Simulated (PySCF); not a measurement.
**Spinor energies of Ra⁷⁵⁺ (radium, charge +75)**

Start: [Ne] 3s2 3p1; 3p1/2 filled at m_j = +1/2. Calculated with PySCF 2.14 in an uncontracted even-tempered set (17 s from 29 bohr⁻², ratio 2.4; 14 p from 38 bohr⁻², ratio 2.4; 4 d from 120 bohr⁻², ratio 2.6; 4 f from 180 bohr⁻², ratio 2.6): generalised Hartree-Fock with the X2C-1e Hamiltonian and a Gaussian nucleus; one run each with spin-orbit coupling (SO) switched off, then screened by Boettger's factors.

```
spinor shell  electrons  ε, spin-free (eV)  ε, screened SO (eV)  weight of nominal j (screened SO)  rms radius, screened SO (bohr)
       1s1/2          2          -111664.6            -111599.7                              1.000                          0.0163
       2s1/2          2           -26128.3             -26105.4                              1.000                          0.0651
       2p1/2          2           -23135.7             -25445.5                              1.000                          0.0547
       3s1/2          2           -10585.3             -10577.8                              1.000                           0.157
       3p1/2          1            -9757.3             -10378.8                              1.000                           0.147
```

(1) Where does 2p3/2 lie, and what is the 2p spin-orbit splitting (screened SO)?

| quantity | spin-free | screened SO |
| --- | --- | --- |
| E (hartree) | -17477.50546 | -17548.36770 |
| M_J | 1/2 | 1/2 |
| ⟨J²⟩ | 1.098 | 0.750 |
| ⟨L²⟩ | 2.001 | 2.059 |
| ⟨S²⟩ | 0.750 | 0.808 |

Each row is a mean over spinors that exchange with the open shell spreads, by up to 29.108 eV (2p1/2).

Breit and QED terms are absent; they matter most for the inner s and p1/2 levels.

Densities and radii are taken from the X2C orbitals without a picture-change correction, which distorts them close to the nucleus.

Without spin-orbit coupling the j labels of p, d and f shells carry no meaning; the spin-free column gives the mean over the occupied spinors of each nl shell, and its ⟨J²⟩ belongs to a mixture of degenerate components.

Results:

(1) At -22277.7 eV, 3167.9 eV above 2p1/2.
